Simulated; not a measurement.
Correlation energies from several functionals, in hartree. Species: Np83+ [Ne]; As [Ar] 3d10 4s2 4p3; Be3+ 1s1. Calculated with a radial shooting solver on a logarithmic mesh with Libxc functionals: non-relativistic Kohn-Sham, PBE, spin-polarised, spherical densities, point nucleus. Every spin shell is full or empty, so the densities are truly spherical. Functionals are evaluated on that one density, not self-consistently.

functional     Np83+       As        Be3+
PW92         -1.4979  -2.9270   -0.037695
VWN5         -1.5011  -2.9411   -0.037627
PZ           -1.5059  -2.9214   -0.037855
Chachiyo     -1.4938  -2.8820   -0.037297
PBE         -0.45148  -1.5581  -0.0061850
LYP         -0.50320  -1.5567           0
P86          -1.0505  -1.7725   0.0048205
AM05         -1.3584  -2.7020   -0.032907
OP (B88)    -0.52584  -1.4963           0
revTPSS     -0.46066  -1.5859           0
SCAN        -0.44505  -1.5690           0
B95         -0.81614  -1.8590           0
Tao-Mo      -0.41713  -1.4861           0

Timing: 3 timed runs behind this took 0.07 to 0.22 s of wall time each, on one thread (processor not recorded).
